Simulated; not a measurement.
Task: Species: Fm40+. Configuration: [Kr] 4d10 4f14. Method: Dirac Kohn-Sham, PBE, spin-unpolarised, spherical densities, point nucleus; computed with a radial shooting solver on a logarithmic mesh with Libxc functionals.

Spin-orbit splittings of the eigenvalues, e(l+1/2) - e(l-1/2), with zeta = 2 splitting/(2l+1) and mean radii in bohr:

shell  occ.  splitting (eV)  zeta (eV)  <r> j=l-1/2  <r> j=l+1/2
2p        6            5864       3909      0.03946      0.05086
3p        6            1388      925.0       0.1205       0.1407
3d       10           267.0      106.8       0.1207       0.1265
4p        6               ?          ?       0.2721       0.3085
4d       10           70.55      28.22       0.3002       0.3102
4f       14           20.37      5.820       0.2885       0.2931

Estimate the 4p splitting.

Result: 388.7 eV (zeta = 259.2 eV).

Timing: the calculation behind this took 0.14 s of wall time on one thread (processor not recorded).
